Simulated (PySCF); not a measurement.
Be(Br)(iPr) (C3H7BeBr), SMILES C[CH](C)[Be][Br].

Geometry: ωB97X-D3(BJ)/def2-SVP. The structure was generated by enumeration; whether it is a known compound was not checked. The values are those of a single conformer.

Two levels are set side by side: PBE/def2-TZVP (PySCF) and ωB97X/def2-TZVP (PySCF). Same geometry, gas phase. Differences are taken from unrounded values.

```json
[
 {"quantity": "orbital gap (eV)", "PBE": "5.38"},
 {"quantity": "highest occupied level (eV)", "PBE": "-6.37"},
 {"quantity": "lowest empty level (eV)", "PBE": "-0.99"},
 {"quantity": "dipole moment (D)", "PBE": "0.95"},
 {"quantity": "mean polarisability (bohr³)", "PBE": "73.5"}
]
```

These are the PBE values. What does ωB97X give? (Estimate from the structure and the level; the computed values follow.)


```csv
quantity,ωB97X,PBE minus ωB97X
orbital gap (eV),11.55,-6.17
highest occupied level (eV),-10.11,3.74
lowest empty level (eV),1.44,-2.44
dipole moment (D),1.15,-0.20
mean polarisability (bohr³),69.1,4.4
```

Without exact exchange PBE keeps part of each electron's self-repulsion, which lifts occupied levels and narrows the gap. Loosely held outer electrons make PBE densities more polarisable. Differences between two approximate levels are no errors against the true value.

Rough cost on one machine, each run with all the roots and properties that it gave: ωB97X against PBE within a factor of 2.
